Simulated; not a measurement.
Reaction (cleavage of the Zn–B bond): `[BH2][Zn][F]` + `OB(O)O` → `OB(O)[O][Zn][F]` + BH₃

Isolated molecules relaxed with PBE0-D4/def2-TZVP; ΔE leaves out vibrations. CBS: MP2 limit from def2 TZ/QZ plus the TZ coupled-cluster correction, frozen cores. This one scheme is used for every species. Scalar relativity is left out up to krypton. Each species was taken in one conformer, which may not be the lowest.

`[BH2][Zn][F]`:

Cartesian coordinates in Å:
```
B 0.200 0.036 0.893
Zn -0.244 -0.044 -1.090
F -0.628 -0.113 -2.807
H -0.474 -0.523 1.707
H 1.146 0.644 1.297
```

`OB(O)O`:

```xyz
7

O    -0.203   -1.318   -0.298
B     0.000    0.000    0.000
O     0.655    0.348    1.147
O    -0.452    0.970   -0.850
H     0.158   -1.901    0.373
H     0.735    1.299    1.245
H    -0.893    0.601   -1.618
```

`OB(O)[O][Zn][F]`:

Cartesian coordinates in Å:
```
O 1.142 -0.639 -1.553
B 0.375 -0.121 -0.547
O -0.108 -0.871 0.530
O 0.037 1.181 -0.550
Zn -0.962 1.618 0.862
F -1.938 2.207 2.176
H 1.342 -1.572 -1.483
H 0.111 -1.803 0.565
```

BH₃:

Z-matrix (Å, degrees):
```
B
H 1 1.193
H 1 1.193 2 120.0
H 1 1.193 2 120.0 3 180.0
```

```csv
species,CCSD(T)/CBS(def2) energy (Eh)
`[BH2][Zn][F]`,-1904.16040
`OB(O)O`,-252.29421
`OB(O)[O][Zn][F]`,-2129.91408
BH₃,-26.55200
```

(1) Work out ΔE.

Largest T1 diagnostic among the species: 0.016.

Results:

(1) ΔE = (-2129.91408) + (-26.55200) − (-1904.16040) − (-252.29421) = -0.01147 Eh = -7.2 kcal/mol.

In def2-TZVPP, CCSD(T) changes the Hartree–Fock value by +2.8 kcal/mol (the triples alone add +0.1 kcal/mol) and MP2 by +2.2 kcal/mol. From PBE to PBE0 (25 % exact exchange), in def2-TZVPP and without D4, ΔE moves by −1.8 kcal/mol.

Wall-clock times of runs on species here (4 to 8 atoms): PBE0-D4/def2-TZVPP single point (4 runs), 0.45 to 4 s each; PBE0-D4/def2-TZVP vibrational analysis (3 runs), 3.5 s to 2.6 min each. They ran on 2 to 4 threads of AMD EPYC 7R13 or Arm Neoverse V2 (where recorded). Some hosts were shared, so the times are rough. The program was a development build.
